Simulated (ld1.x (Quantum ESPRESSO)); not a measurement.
Ra (Z = 88) PAW: all-electron and pseudo phase curves

* Element: radium
* Generator: ld1.x (Quantum ESPRESSO) 7.5
* Type: PAW
* Functional: PBE
* Relativity: scalar-relativistic
* Frozen core: [Xe] 4f14 5d10
* Valence charge: 10
* Reference configuration: 6s2 6p6 6d0 7s2 7p0
* Partial waves: 6s (bound): rcut 3.10, rcutus 3.35 bohr; 7s (bound): rcut 3.10, rcutus 3.35 bohr; 6p (bound): rcut 3.50, rcutus 3.70 bohr; 7p (bound, empty): rcut 3.50, rcutus 3.70 bohr; 6d (bound, empty): rcut 3.50, rcutus 4.45 bohr; 6d channel at 3.55 Ry: rcut 3.50, rcutus 4.45 bohr
* Local potential: all-electron potential smoothed inside 3.30 bohr (lloc = -1)
* Core correction: Bessel-smoothed model core, default radius (core density twice the valence density)
* Augmentation charge: PSQ, inside the norm-conserving radii

The phase is arctan(r·u′/u) with u = r·R(r), unwrapped; energies in Ry, scanned from -5 to 5 Ry. A pole is an energy at which the radial function vanishes at the test radius. The pseudo phase is shifted by a multiple of π to meet the all-electron one at the reference energy, and phase errors are pseudo minus all-electron; the curves can meet again beyond the range given. Levels narrower than the energy grid can be missing from the lists of poles.

| channel | radius (bohr) | reference energy (Ry) | poles, all-electron | poles, pseudo | unbroken range about the reference energy with phases within 0.05 rad | phase error 1 Ry above the reference energy (rad) |
| --- | --- | --- | --- | --- | --- | --- |
| s | 4.85 | -0.24 | 0.27, 2.91 | 0.27, 3.05 | below 1.2 | +0.003 |
| p | 4.85 | -0.07 | -1.20, 0.93, 3.83 | -1.20, -0.49, 0.74, 3.47 | -0.4 to 0.1 | -0.072 |
| d | 4.85 | -0.10 | 0.14, 2.10 | 0.15, 2.13 | below 0.7 | +0.259 |

The ghost test of this file was not conclusive. Its overlap operator is not positive definite in a basis up to 400 Ry (lowest eigenvalue s -0.01, p -1.31), so the file is unfit for use: the generalised eigenproblem breaks down once the basis is large enough, and its test numbers describe a broken file.

Phases in the d channel:

```
E (Ry)  all-electron  pseudo
 -5.00         1.478   1.478
 -4.48         1.472   1.472
 -3.96         1.466   1.466
 -3.44         1.458   1.458
 -2.92         1.448   1.448
 -2.40         1.435   1.435
 -1.88         1.416   1.416
 -1.36         1.385   1.386
 -0.84         1.324   1.325
 -0.32         1.026   1.030
  0.20        -1.624  -1.618
  0.72        -2.077  -2.012
  1.24        -4.350  -4.278
  1.76        -4.644  -4.635
  2.28        -4.741  -4.737
  2.80        -4.834  -4.833
  3.32        -5.143  -5.144
  3.84        -7.500  -7.502
  4.36        -7.751  -7.756
  4.88        -7.820  -7.830
```

The calculation behind this took 3.8 s (wall time) on one thread (processor not recorded).
